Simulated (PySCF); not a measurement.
## Two-component Hartree-Fock for Np⁵⁸⁺ (neptunium, charge +58)

Start: [Ar] 3d10 4s2 4p5; 4p1/2 filled at m_j = -1/2, +1/2; 4p3/2 filled at m_j = -1/2, +1/2, +3/2. Calculated with PySCF 2.14 in an even-tempered Gaussian basis (16 s from 9.9 bohr⁻², ratio 2.8; 14 p from 13 bohr⁻², ratio 2.8; 8 d from 23 bohr⁻², ratio 2.8; 4 f from 57 bohr⁻², ratio 3): generalised Hartree-Fock with the X2C-1e Hamiltonian and a Gaussian nucleus; one run each with spin-orbit coupling (SO) switched off, then screened by Boettger's factors.

```
spinor shell  electrons  ε, spin-free (eV)  ε, screened SO (eV)  weight of nominal j (screened SO)  rms radius, screened SO (bohr)
       1s1/2          2          -122812.2            -122723.5                              1.000                          0.0150
       2s1/2          2           -25960.8             -25930.7                              1.000                          0.0608
       2p1/2          2           -22129.4             -25119.7                              1.000                          0.0509
       2p3/2          4           -22129.4             -21069.0                              1.000                          0.0605
       3s1/2          2            -9014.6              -9003.1                              1.000                           0.154
       3p1/2          2            -7927.7              -8647.5                              1.000                           0.145
       3p3/2          4            -7927.7              -7661.6                              1.000                           0.163
       3d3/2          4            -7007.3              -7121.7                              1.000                           0.141
       3d5/2          6            -7007.3              -6921.3                              1.000                           0.145
       4s1/2          2            -4262.6              -4258.6                              1.000                           0.321
       4p1/2          2            -3874.7              -4109.4                              1.000                           0.311
       4p3/2          3            -3874.7              -3786.7                              1.000                           0.334
```

```csv
quantity,spin-free,screened SO
E (hartree),-26023.31606,-26117.96806
M_J,3/2,3/2
⟨J²⟩,3.750,3.750
⟨L²⟩,2.000,2.193
⟨S²⟩,0.750,0.943
```

Each row is a mean over spinors that exchange with the open shell spreads.

Breit and QED terms are absent; they matter most for the inner s and p1/2 levels.

Densities and radii are taken from the X2C orbitals without a picture-change correction, which distorts them close to the nucleus.

Without spin-orbit coupling the j labels of p, d and f shells carry no meaning; the spin-free column gives the mean over the occupied spinors of each nl shell.
